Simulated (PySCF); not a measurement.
## C8H9: g tensor and hyperfine couplings

Compound: C8H9 (doublet state).
Z-matrix (Å and degrees, GFN2-xTB geometry), rows numbered from 1:
```
C 
C   1  1.3208
C   2  1.4952  1  124.31
C   3  1.5211  2  109.07  1   107.88
C   4  1.2975  3  124.65  2   111.97
C   5  1.3153  4  164.94  3     2.48
C   6  1.2289  5  173.91  4   179.25
C   7  1.4389  6  176.51  5   178.62
H   1  1.0783  2  121.74  3     2.08
H   1  1.0768  2  122.09  3  -178.49
H   2  1.0824  1  120.50  3   177.45
H   3  1.0927  2  110.19  1   -11.49
H   3  1.0916  2  110.26  1  -132.17
H   4  1.0847  3  114.15  2   -66.26
H   8  1.0920  7  110.32  3   -55.71
H   8  1.0932  7  110.52 15  -119.96
H   8  1.0917  7  110.27 15   120.15
```

The hyperfine couplings belong to this conformer and change with its torsions.

The species is `C=CC/C=[C]\C#CC` [radical].

Level of theory: UKS B3LYP, pcH-1 on C H, non-relativistic, mean-field spin-orbit, GIAO in PySCF 2.14.0. Isolated species at its GFN2-xTB geometry (one conformer only). Couplings are sensitive to structure, and on GFN2-xTB geometries they can be far from those on DFT ones. No stability test was run, so a lower SCF solution isn't excluded. ⟨S²⟩ is 0.775 where a pure state has 0.75.

* g1, g2, g3: 2.00138, 2.00219, 2.00284
* g_iso: 2.00214
* Form of g: rhombic: the two nearest values differ by 45 % of g3 − g1
* ⟨S²⟩: 0.7754 (exact 0.7500)
* α and β electrons: 29, 28
* HOMO–LUMO gap, α and β orbitals: 4.11, 4.18 eV
* Total energy: -310.13737 Eh

Isotropic coupling and dipolar principal values T1 to T3, in G; ρ(0) is the spin density at the nucleus (MHz turned into gauss with g_iso; 10 G = 1 mT):

```csv
atom,isotope,a_iso,T1,T2,T3,Mulliken spin population,ρ(0) (bohr⁻³)
C1,13C,0.9,-0.3,-0.1,0.4,0.01,0.0023
C2,13C,-2.3,-0.2,0.0,0.2,-0.01,-0.0058
C3,13C,23.5,-2.2,-1.9,4.1,0.06,0.0585
C4,13C,-14.5,-5.7,1.7,4.0,-0.15,-0.0362
C5,13C,33.3,-22.6,-16.5,39.1,0.72,0.0830
C6,13C,-23.4,-7.5,-1.1,8.6,-0.25,-0.0583
C7,13C,18.4,-17.9,-11.3,29.1,0.57,0.0459
C8,13C,-7.8,-0.4,0.1,0.3,-0.05,-0.0194
H9,1H,0.0,-0.2,0.0,0.3,0.00,0.0000
H10,1H,0.1,-0.2,-0.1,0.3,0.00,0.0001
H11,1H,0.1,-0.4,-0.3,0.7,0.00,0.0001
H12,1H,-1.8,-1.0,-0.5,1.5,0.00,-0.0011
H13,1H,-1.7,-1.7,-0.2,1.9,0.00,-0.0010
H14,1H,37.2,-1.4,-1.3,2.7,0.05,0.0233
H15,1H,12.4,-1.0,-0.9,1.9,0.01,0.0078
H16,1H,30.7,-1.2,-0.8,2.1,0.03,0.0192
H17,1H,9.5,-1.0,-0.9,2.0,0.01,0.0060
```

Largest spin populations (Mulliken): C5 (+0.72), C7 (+0.57), C6 (-0.25) and C4 (-0.15).

Axes: g1 points within 1° of the C5–C6 bond.

Under fast tumbling the dipolar parts average out, and these isotropic splittings remain: 1 × 1H (H14, I = 1/2, 2 lines) with 3.72 mT, 3 × 1H (H15/H16/H17, I = 1/2, 4 lines) with 1.75 mT and 2 × 1H (H12/H13, I = 1/2, 3 lines) with 0.17 mT.

Means are taken over nuclei equivalent by connectivity, which assumes that they swap fast. The three 1H nuclei of mean +49.1 MHz run from 26.7 to 85.9 MHz in the frozen geometry.

The 13C coupling of C5 (93.3 MHz) shows only in satellite lines or after enrichment, since that isotope makes up about 1.07 % of natural carbon.

The PySCF run behind this (17 atoms in its input) took 2.8 min on one thread of AMD EPYC, with a peak memory of 1.1 GiB. The host was shared with other jobs, which can slow a run.
